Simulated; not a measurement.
The same path of FH3Sn + H2 (7 atoms, charge 0, multiplicity 1) was run 3 times with different band settings. Lost on the way: Sn1–F2, H6–H7. Made: Sn1–H7, F2–H6.

Computed with RKS r2SCANh-D4/def2-TZVP.

Relaxed end points:

```xyz
7
Properties=species:S:1:pos:R:3
Sn -1.041 -0.058 -0.228
F 0.052 1.474 0.186
H -0.314 -0.746 -1.598
H -0.963 -1.029 1.161
H -2.578 0.599 -0.524
H 2.228 0.198 0.498
H 2.615 -0.438 0.505
```

```xyz
7
Properties=species:S:1:pos:R:3
Sn -0.576 -0.581 -0.424
F 1.270 1.758 1.403
H -0.790 -1.780 -1.607
H -0.969 -1.175 1.113
H -1.474 0.805 -0.800
H 1.452 1.134 0.742
H 1.087 -0.160 -0.427
```

Common settings: spring 5.0 eV/Å²; optimiser quadratic models (default); force threshold 0.05 eV/Å; iteration limit 60; end points relaxed.

| run | movable images | climbing image | start path |
| --- | --- | --- | --- |
| 1 | 5 | yes | through a guess of the saddle point |
| 2 | 8 | no | through a guess of the saddle point |
| 3 | 5 | yes | straight line |

(1) What does each run give, and how far can it be trusted?

Results:

(1) Run 1: converged after 19 iterations, highest image 1.503 eV above the first end. A vibrational analysis at the climbing image gives one clearly imaginary mode, 1063i cm⁻¹: a first-order saddle point.
Run 2: converged after 19 iterations, highest image 1.301 eV above the first end. No image climbed, so the highest image needn't sit at the top of the path.
Run 3: converged after 13 iterations, highest image 1.506 eV above the first end. Another band between the same ends (5 images) ends at a top of the same energy, where a vibrational analysis finds 1 clearly imaginary mode.
The orbitals stay closed-shell, which can raise the energy where a bond breaks towards radicals; this wasn't checked here.

Wall time of the runs: r2SCANh-D4/def2-TZVP relaxation (2 runs, 7 atoms), 15 to 19 s each; r2SCANh-D4/def2-TZVP vibrational analysis, 59 s; r2SCANh-D4/def2-TZVP path search (3 runs, 7 atoms), 2.5 to 5.6 min each. They ran on 4 threads of Arm Neoverse N1. Launch command: `dft run input.yaml --threads 4 --pin off --max-ram 5120MiB --backend cpu --events-out ev --progress --plain --runs-dir out`. The times give a sense of scale, and aren't a controlled comparison. The hosts were shared with other jobs. The program was a development build.
